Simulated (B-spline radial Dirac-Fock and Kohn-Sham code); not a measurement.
The free americium atom: differential elastic cross section for electrons at 79.6 eV

Method: relativistic (Dirac) partial waves in the static field of the Dirac-Fock atom with Furness-McCarthy exchange, without polarisation or absorption potentials. Computed with a radial atomic solver. Below a few hundred eV the neglected polarisation potential matters, most of all at small angles.

Input file task.json (cfg lists n, l and occupation; rrms is the nuclear radius in fm):

```json
{"items": [{
  "Z": 95,
  "q": 0,
  "cfg": [[1, 0, 2], [2, 0, 2], [2, 1, 6], [3, 0, 2], [3, 1, 6], [3, 2, 10], [4, 0, 2], [4, 1, 6], [4, 2, 10], [4, 3, 14], [5, 0, 2], [5, 1, 6], [5, 2, 10], [5, 3, 7], [6, 0, 2], [6, 1, 6], [7, 0, 2]],
  "A": 243,
  "rrms": 5.9048,
  "do": "elastic",
  "energies": [[79.6, 0]],
  "theta": [0, 10, 20, 30, 40, 50, 60, 70, 80, 90, 100, 110, 120, 130, 140, 150, 160, 170, 180]
}]}
```

Run with: `python xray2_run.py task.json out`

| θ (°) | dσ/dΩ (a₀²/sr) | Sherman function |
| --- | --- | --- |
| 0 | 194 | 0.000 |
| 10 | 100 | 0.010 |
| 20 | 18.3 | 0.030 |
| 30 | 1.09 | -0.050 |
| 40 | 0.722 | -0.324 |
| 50 | 1.15 | -0.109 |
| 60 | 0.445 | 0.088 |
| 70 | 0.129 | 0.945 |
| 80 | 0.372 | 0.235 |
| 90 | 0.358 | -0.077 |
| 100 | 0.247 | -0.572 |
| 110 | 0.849 | -0.204 |
| 120 | 1.83 | -0.058 |
| 130 | 1.78 | -0.003 |
| 140 | 0.539 | 0.072 |
| 150 | 0.159 | -0.009 |
| 160 | 2.52 | -0.025 |
| 170 | 6.43 | -0.010 |
| 180 | 8.37 | 0.000 |

Question: What integrated cross sections go with this distribution?

Answer: The total elastic cross section is 39.9 a₀², the first transport cross section 14.2 a₀² and the second, weighted with (3/2) sin²θ, 10.6 a₀². The mean deflection is ⟨1 − cos θ⟩ = 0.355, and 18 % of the collisions scatter beyond 90°.

On this grid of angles the cross section has minima near 40°, 70°, 100°, 150°, from interference among the few low partial waves with large phase shifts.
